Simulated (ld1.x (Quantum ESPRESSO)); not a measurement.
Pseudopotential generation for arsenic (As): ultrasoft, PBE, scalar-relativistic.

```
Element                 : arsenic
Generator               : ld1.x (Quantum ESPRESSO) 7.5
Type                    : ultrasoft
Functional              : PBE
Relativity              : scalar-relativistic
Frozen core             : [Ar]
Valence charge          : 15
Reference configuration : 3d10 4s2 4p2 (charge +1)
Partial waves           : 4s (bound): rcut 0.95, rcutus 1.30 bohr; 4s channel at -1.05 Ry: rcut 0.95, rcutus 1.30 bohr; 4p (bound): rcut 1.75, rcutus 2.25 bohr; 4p channel at -0.45 Ry: rcut 1.75, rcutus 2.25 bohr; 3d (bound): rcut 0.70, rcutus 0.80 bohr; 3d channel at -2.7 Ry: rcut 0.70, rcutus 0.80 bohr
Local potential         : all-electron potential smoothed inside 1.65 bohr (lloc = -1)
Core correction         : none
Augmentation charge     : PSQ, radius 0.60 bohr
```

(1) Does the generator finish with these settings?

## Answers

(1) No. ld1.x (Quantum ESPRESSO) 7.5 stopped with "chargeps: negative rho": the pseudo-density turned negative during the self-consistent test, most likely because a state had been found with a wrong node count and its wave set to zero before. Before that it printed "Warning: n=1, l=0 expected 0 nodes, found 1".

Cost: the run behind this lasted 0.44 s of wall time on one thread (processor not recorded).
